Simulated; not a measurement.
Values are calculated unless marked as measured or tabulated.
All-electron atom: Lu4+ in [Xe] 4f13. Code: a radial shooting solver on a logarithmic mesh with Libxc functionals. Model: Dirac Kohn-Sham, LDA (Slater exchange, Perdew-Wang correlation), spin-unpolarised, spherical densities, finite nucleus; open shells fill j = l - 1/2 first; Fermi nuclear charge, rms radius 5.37 fm.

Normalised radial functions P(r) = r R(r) (large component), r in bohr:

```
   r/bohr * 4d5/2, o 5s1/2, + 4f5/2 (the largest magnitude, 1.46, reaches the edge; | marks zero, & curves that meet)
0.0007065                             &o
 0.001071                             &o
 0.001624                             & o
 0.002461                             & o
 0.003731                             &  o
 0.005656                             &  o
 0.008505                             &  o
  0.01289                             &  o
  0.01954                             +&
  0.02963                           o + *
  0.04491                        o    +    *
  0.06808                         o   |+        *
   0.1032                             | o+           *
   0.1564                             |      +o     *
   0.2371                            *o             +
   0.3595       *          o          |                    +
   0.5406  *                        o |                     +
   0.8195              *              |               +o
    1.242                         *   |        +         o
    1.883                             *  +   o
    2.854                             *&
    4.327                             &
```

4d5/2: eigenvalue -236.38 eV, 1 radial node at r = 0.233 bohr, <r> = 0.551 bohr, 90 % of the charge inside 0.828 bohr. 5s1/2: eigenvalue -105.80 eV, 4 radial nodes at r = 0.0232, 0.0923, 0.240, 0.566 bohr, <r> = 1.14 bohr, 90 % of the charge inside 1.64 bohr. 4f5/2: eigenvalue -58.716 eV, 0 radial nodes, <r> = 0.677 bohr, 90 % of the charge inside 1.14 bohr.

Timing: the calculation behind this took 0.19 s (wall time) on one thread (processor not recorded).
